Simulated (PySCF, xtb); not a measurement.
B(H)(Cl)2(NH3) (BCl2H4N), SMILES ClBCl.N (of its parts, which are bonded in the computed structure), neutral, multiplicity 1.

Harmonic wavenumbers (cm⁻¹) from GFN2-xTB (xtb) at its own minimum, in rising order: 118, 209, 236, 326, 525, 538, 651, 800, 805, 998, 1006, 1274, 1446, 1466, 2552, 3347, 3361, 3376.

Problem. What does PySCF 2.14.0 with B3LYP-D3(BJ)/def2-SVP give at its own minimum? (An estimate is asked for; the answer gives what the named calculation found.)

Solution. 175, 235, 258, 347, 599, 662, 712, 872, 900, 1085, 1113, 1326, 1593, 1605, 2571, 3423, 3536, 3551. Paired by order, the mean absolute difference is 85 cm⁻¹ and the zero-point energies are 32.9 and 35.1 kcal/mol.
